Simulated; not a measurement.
The lawrencium ion Lr4+, configuration [Xe] 4f14 5d10 5f13 6s1 6p6 7p1 (not the ground configuration).

All-electron calculation, Dirac Kohn-Sham, XLYP, spin-unpolarised, spherical densities, point nucleus; open shells fill j = l - 1/2 first. Program: a radial shooting solver on a logarithmic mesh with Libxc functionals.

Energy parts (hartree):
total: -37782.4395
kinetic: 50253.3530
electron-nucleus: -101081.3406
Hartree: 13642.3216
exchange-correlation: -596.7735

Orbitals (lengths in bohr, moments of r in powers of bohr):
orbital  occ.  eigenvalue (hartree)       <r^4>
1s1/2       2             -5656.494   1.033e-07
2s1/2       2             -1106.520  0.00001316
2p1/2       2             -1069.820   7.255e-06
2p3/2       4             -818.1414  0.00001720
3s1/2       2             -290.2866   0.0004694
3p1/2       2             -273.8046   0.0003902
3p3/2       4             -214.1072   0.0007288
3d3/2       4             -189.6156   0.0004475
3d5/2       6             -178.4617   0.0005294
4s1/2       2             -79.99337    0.009048
4p1/2       2             -72.36931    0.008974
4p3/2       4             -55.94824     0.01552
4d3/2       4             -44.35480     0.01527
4d5/2       6             -41.50315     0.01758
4f5/2       6             -26.22628     0.01575
4f7/2       8             -25.42029     0.01683
5s1/2       2             -20.18597      0.1428
5p1/2       2             -16.99873      0.1633
5p3/2       4             -12.62755      0.2861
5d3/2       4              -8.07139      0.4225
5d5/2       6              -7.43111      0.4950
5f5/2       6              -2.33245       1.912
5f7/2       7              -2.22732       2.140
6s1/2       1              -4.40035       3.061
6p1/2       2              -3.39559       4.496
6p3/2       4              -2.62666       8.741
7p1/2       1              -1.15605       117.2
7p3/2       0              -1.00573       192.6

The highest occupied level is 7p1/2 at -31.458 eV. The density falls to 0.001 e/bohr^3 at r = 3.93 bohr.

Time and hardware: the calculation behind this took 0.23 s of wall time on one thread of Arm Neoverse V2. The host was shared with other jobs, which can slow a run.
